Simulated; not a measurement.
All-electron atom: Fr in [Rn] 7s1. All-electron calculation, scalar-relativistic Kohn-Sham, PBE, spin-polarised, spherical densities, finite nucleus; open shells are filled with parallel spins first (spin-orbit coupling, left out, can overturn this in heavy ions); Fermi nuclear charge, rms radius 5.6951 fm; hard spherical wall at 12 bohr. Program: a radial shooting solver on a logarithmic mesh with Libxc functionals. Some entries of the table are withheld. Estimate them.

orbital  occ.  eigenvalue (eV)  <r> (bohr)
1s up       1        -101308.6     0.01480
1s down     1        -101308.6     0.01480
2s up       1        -18535.24     0.06222
2s down     1        -18535.24     0.06222
2p up       3        -15675.86     0.05719
2p down     3        -15675.86     0.05719
3s up       1        -4572.213      0.1605
3s down     1        -4572.211      0.1605
3p up       3        -3765.872      0.1635
3p down     3        -3765.871      0.1635
3d up       5        -3003.731      0.1484
3d down     5        -3003.729      0.1484
4s up       1        -1106.007      0.3502
4s down     1        -1106.004      0.3502
4p up       3        -841.9475      0.3751
4p down     3        -841.9445      0.3751
4d up       5        -555.2450      0.3914
4d down     5        -555.2415      0.3914
4f up       7        -244.0363      0.3971
4f down     7        -244.0327      0.3971
5s up       1        -221.3635      0.7501
5s down     1        -221.3577      0.7501
5p up       3        -143.3934      0.8475
5p down     3        -143.3853      0.8475
5d up       5         -57.4677       1.034
5d down     5         -57.4526       1.034
6s up       1         -28.2609       1.764
6s down     1         -28.2242       1.762
6p up       3              (1)       2.269
6p down     3              (2)       2.253
7s up       1          -2.2454         (3)
7s down     0          -1.5897         (4)
7p up       0          -0.3040       6.539
6d up       0          -0.1085       5.205
6d down     0           0.5171       4.807
7p down     0           0.5568       6.323

Answer. 
(1) 6p up eigenvalue (eV): -12.0979
(2) 6p down eigenvalue (eV): -11.9881
(3) 7s up <r> (bohr): 5.223
(4) 7s down <r> (bohr): 5.023

Time and hardware: the run behind this took 0.3 s on one thread (processor not recorded).
